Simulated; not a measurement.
Relaxations of different proposals for one formula. [Si(Me)2]+. Multiplicity 2 throughout.

Start A:

```xyz
9

Si    -0.0040     0.0024     1.2638
C      0.5968     1.3485     0.0193
H      0.0983     2.2965     0.2186
H      0.4246     1.0984    -1.0289
H      1.6641     1.5272     0.1445
C     -0.6067    -1.3539     0.0356
H      0.2426    -1.8372    -0.4495
H     -1.2455    -0.9486    -0.7502
H     -1.1702    -2.1334     0.5468
```
Charge +1, spin multiplicity 2.

Method: PBE/def2-TZVP, unrestricted as run.

```
                                                         start                                                                                                                                first stationary point  final structure  point group; torsions C2-Si1-C6-H7, C6-Si1-C2-H3 (°)  ΔE (kcal/mol)
-  -----------------------------------------------------------  ----------------------------------------------------------------------------------------------------------------------------------------------------  ---------------  ----------------------------------------------------  -------------
A          reference geometry (rough parent molecule geometry)  probably a shallow saddle point (Cs; mode on H; against the end: another conformation, C–Si–C–H torsions 0/58/122/180° against 39/41/76/77/163/165°)       same bonds                                            C2; 77, 76            0.0
B  torsions set: C2-Si1-C6-H7 = -60 deg, C6-Si1-C2-H3 = 60 deg                 probably a shallow saddle point (C2v; mode on H; against the end: another conformation, C–Si–C–H torsions 58/180° against 40/76/164°)       same bonds                                           C2; -76, 40            0.0
C  torsions set: C2-Si1-C6-H7 = 60 deg, C6-Si1-C2-H3 = 180 deg           probably a shallow saddle point (C2v; mode on H; against the end: another conformation, C–Si–C–H torsions 57/59/60/179° against 40/76/164°)       same bonds                                          C2; 76, -164            0.0
D  torsions set: C2-Si1-C6-H7 = 60 deg, C6-Si1-C2-H3 = 120 deg                                                                                                                                               minimum       same bonds                                            C2; 76, 77            0.0
E  torsions set: C2-Si1-C6-H7 = 90 deg, C6-Si1-C2-H3 = 180 deg                                                                                                                                               minimum       same bonds                                          C2; 76, -164            0.0
F                        flat 2D drawing taken as the geometry                                                                                                                                               minimum       same bonds                                           C2; 40, -76            0.0
G   torsions set: C2-Si1-C6-H7 = 60 deg, C6-Si1-C2-H3 = 90 deg                                                                                                                                               minimum       same bonds                                            C2; 77, 76            0.0
```

A symmetric start tends to keep its symmetry and may stop on a saddle point; such points were followed down their imaginary modes. ΔE is the electronic energy of the final structure above the lowest one found. Bonds are judged by distance (1.2 times the sum of covalent radii, 1.32 for bridging hydrogen, 1.5 where pieces are held stiffly; atoms across a flat four-ring of two O, N, S or halogen bridges, and doubly bridged s-block atoms, are not joined). An optimiser finds the nearest stationary point, so a lower structure may exist.
F: The run left the plane of its flat start without a push: numerical noise or an electronic solution of lower symmetry broke it.
